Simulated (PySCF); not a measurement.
All of these have the formula C5H8O2. Theory: PySCF 2.14.0, density-fitted response routines, TDDFT CAM-B3LYP/def2-SVPD, vertical, gas phase, core orbitals frozen in the response. Geometries: GFN2-xTB; one conformer of each isolated species. Triplets are in the Tamm–Dancoff approximation.

A. `OC[C@H]1CC=CO1`
B. `O=C1CCOCC1`
C. `C[C@@H]1O[C@H](C)C1=O`
D. `C/C=C(\C)C(=O)O`

Lowest singlet levels (six at most, fewer where fewer were computed) with oscillator strengths:

1. 236 nm (f 0.000); 204 nm (f 0.423); 175 nm (f 0.000); 168 nm (f 0.049); 163 nm (f 0.000); 159 nm (f 0.093); T1 3.78 eV
2. 284 nm (f 0.000); 190 nm (f 0.027); 171 nm (f 0.025); 159 nm (f 0.000); 158 nm (f 0.021); 156 nm (f 0.024); T1 3.81 eV
3. 203 nm (f 0.014); 194 nm (f 0.144); 181 nm (f 0.001); 175 nm (f 0.018); 172 nm (f 0.010); 167 nm (f 0.007); T1 4.08 eV
4. 291 nm (f 0.000); 210 nm (f 0.007); 167 nm (f 0.018); 163 nm (f 0.005); 160 nm (f 0.004); 155 nm (f 0.011); T1 3.72 eV

Question: Which spectrum belongs to which structure?

Answer: 1 = D, 2 = B, 3 = A, 4 = C.
- A: S1 at 6.10 eV, HOMO→LUMO (91%); Löwdin shares by element: HOMO carbon 56% or more, oxygen 26% or more (atoms not listed hold the other 18%); LUMO carbon 44% or more (atoms not listed hold the other 56%); HOMO -7.77 and LUMO 1.28 eV.
- B: S1 at 4.37 eV, HOMO→LUMO (87%), HOMO→LUMO+1 (8%); Löwdin shares by element: HOMO oxygen 57% or more, carbon 33% or more; LUMO carbon 42% or more, oxygen 27% or more (atoms not listed hold the other 31%); HOMO -8.76 and LUMO 0.39 eV; point group Cs, 2 of its 6 listed states under f = 0.0005.
- C: S1 at 4.26 eV, HOMO→LUMO (92%); Löwdin shares by element: HOMO oxygen 46% or more, carbon 41% or more; LUMO carbon 48% or more, oxygen 29% or more (atoms not listed hold the other 23%); HOMO -8.96 and LUMO 0.07 eV; point group Cs, 1 of its 6 listed states under f = 0.0005.
- D: S1 at 5.26 eV, HOMO-1→LUMO (93%); Löwdin shares by element: HOMO carbon 76% or more (atoms not listed hold the other 24%); LUMO carbon 61% or more, oxygen 17% or more (atoms not listed hold the other 22%); HOMO -8.87 and LUMO 0.01 eV; point group Cs, 3 of its 6 listed states under f = 0.0005.
B and C have S1 within 0.11 eV of each other; their strongest listed levels stand at 6.52 eV (f 0.027) and 7.41 eV (f 0.018).

Run times: 4 timed runs behind this (TDDFT CAM-B3LYP/def2-SVPD; inputs of 15 atoms) took 27 to 57 s of wall time each, on one thread (processor not recorded).
